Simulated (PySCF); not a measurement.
HF2O (SMILES F[OH+]F), charge +1, singlet, geometry from GFN2-xTB. Base run: HF/3-21G in PySCF.

The PySCF input:
```python
from pyscf import gto, scf

mol = gto.Mole()
mol.atom = '''
    F    -0.02102198    1.09099780   -0.29497178
    O     0.15918872    0.00284033    0.49466221
    F    -0.05000597   -1.09574117   -0.27308818
    H    -0.63425824    0.01996772    1.15524200
'''
mol.basis = '3-21g'
mol.charge = 1
mol.verbose = 4
mol.symmetry = True
mol.build()

mf = scf.RHF(mol)
mf.kernel()
mf.analyze()
```

The base run was repeated with changes; each row names its change, and settings that it needs were set with it.

| change | ΔE vs base (mEh) | point group used | SCF cycles |
|---|---|---|---|
| base | 0.000 | Cs | 11 |
| irrep_nelec = A':14 A":12 | 692.0 | Cs | 12 |
| symmetry = off | 0.000 | C1 | 11 |
| irrep_nelec = A':18 A":8 | 741.8 | Cs | 14 |
